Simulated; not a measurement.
Polarisability of neutral californium, [Rn] 5f10 7s2, at imaginary frequency. Calculated with a radial shooting solver on a logarithmic mesh with Libxc functionals: non-relativistic Kohn-Sham, LDA (Slater exchange, Perdew-Wang correlation), spin-unpolarised, spherical densities, point nucleus; relativity is left out, which matters for an element this heavy. Response by self-consistent Sternheimer equations with the Hartree and adiabatic LDA kernel.

w (hartree),alpha1(iw) (bohr^3)
0.00266,225.2
0.0143,220.7
0.0360,198.7
0.0697,151.0
0.118,95.80
0.186,55.33
0.280,32.01
0.413,19.47
0.605,12.45
0.892,8.063
1.35,5.022
2.12,2.865
3.59,1.414
6.94,0.5339
17.5,0.1194

Static values: alpha1 = 225.4 bohr^3 (33.40 angstrom^3; uncoupled 439.4). C6 = 3993, triple-dipole C9 = 648000 atomic units. One-pole (London) frequency 4 C6 / (3 alpha1^2) = 0.105 hartree, against 0.126 for minus the highest occupied eigenvalue. The dipole shielding factor is 0.999, as the force sum rule N/Z = 1.000 demands. Recommended static value: 122 bohr^3 (Schwerdtfeger and Nagle, 2023 table).

Beside tabulated values, note that spin-unpolarised runs miss the spin-polarisation part of the exchange energy of open shells.

The run behind this took 1.3 s on one thread (processor not recorded).
